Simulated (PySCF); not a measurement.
Isomers of C3H8Si. Gas-phase values, no solvent. One relaxed conformer stands for each flexible species; it need not be the lowest. Strings in code marks are SMILES.

The HOMO from two functionals at the same geometries (PBE0-D3(BJ)/def2-TZVP), both in PySCF: PBE-D3(BJ)/def2-TZVP and PBE0-D3(BJ)/def2-TZVP. 

| species | PBE0-D3(BJ)/def2-TZVP (eV) |
|---|---|
| `C/C=[SiH]/C` | -5.80 |
| `C(C=[SiH2])C` (C–C–C–Si torsion 119°) | -6.19 |
| `[C@@H]1(C)C[SiH2]1` | -6.69 |
| `C[SiH2]C=C` (C–C–Si–C torsion 120°) | -7.84 |

**Question.** What does PBE-D3(BJ)/def2-TZVP give for each?

**Answer.** 
- `C/C=[SiH]/C`: -4.87
- `C(C=[SiH2])C` (C–C–C–Si torsion 119°): -5.27
- `[C@@H]1(C)C[SiH2]1`: -5.60
- `C[SiH2]C=C` (C–C–Si–C torsion 120°): -6.72
Over these rows, drawn at random from the members with no instability flagged (it was tested for open shells, ions and some series alone), PBE minus PBE0-D3(BJ): mean +1.02 eV, from +0.92 eV to +1.12 eV.
